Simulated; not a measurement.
The numbers below are computed, except where a source is named.
All-electron atom: Fr66+ in [Ar] 3d3.

Code: a radial shooting solver on a logarithmic mesh with Libxc functionals. Model: scalar-relativistic Kohn-Sham, PBEsol, spin-polarised, spherical densities, finite nucleus; open shells are filled with parallel spins first (spin-orbit coupling, left out, can overturn this in heavy ions); Fermi nuclear charge, rms radius 5.6951 fm.

Energy parts (Ry):
total: -39075.7647
kinetic: 46164.2866
electron-nucleus: -89230.9552
Hartree: 4460.2857
exchange-correlation: -469.3819

Orbitals (lengths in bohr, moments of r in powers of bohr; <r^-3> diverges for s and p1/2; r(max) is where P^2 peaks):
1s up: occ. 1; eigenvalue (Ry) -7816.233; <r> 0.01480; r(max) 0.008958
1s down: occ. 1; eigenvalue (Ry) -7816.206; <r> 0.01480; r(max) 0.008958
2s up: occ. 1; eigenvalue (Ry) -1726.109; <r> 0.06189; r(max) 0.05242
2s down: occ. 1; eigenvalue (Ry) -1724.697; <r> 0.06185; r(max) 0.05239
2p up: occ. 3; eigenvalue (Ry) -1517.345; <r^-3> 38030; <r> 0.05677; r(max) 0.04411
2p down: occ. 3; eigenvalue (Ry) -1516.164; <r^-3> 38100; <r> 0.05673; r(max) 0.04409
3s up: occ. 1; eigenvalue (Ry) -660.8855; <r> 0.1529; r(max) 0.1440
3s down: occ. 1; eigenvalue (Ry) -659.2033; <r> 0.1531; r(max) 0.1441
3p up: occ. 3; eigenvalue (Ry) -600.7689; <r^-3> 10270; <r> 0.1536; r(max) 0.1440
3p down: occ. 3; eigenvalue (Ry) -599.1046; <r^-3> 10230; <r> 0.1538; r(max) 0.1441
3d up: occ. 3; eigenvalue (Ry) -552.5762; <r^-3> 1226; <r> 0.1371; r(max) 0.1156
3d down: occ. 0; eigenvalue (Ry) -550.4566; <r^-3> 1223; <r> 0.1373; r(max) 0.1157

The highest occupied level is 3d up at -7518.2 eV. For comparison, the ionisation energy in NIST's Atomic Spectra Database is 7670 eV (theoretical). In exact Kohn-Sham theory the highest level is minus the ionisation energy, but local and semilocal functionals leave it too shallow, through self-interaction and a potential that decays too fast; potentials with the right tail come closer. Spin moment in Bohr magnetons: 3. The spin density at the nucleus is -149.8 e/bohr^3 (1s -26.4, 2s -411.7, 3s 288.4). The density falls to 0.001 e/bohr^3 at r = 0.51 bohr.

Time and hardware: the calculation behind this took 0.13 s of wall time on one thread (processor not recorded).
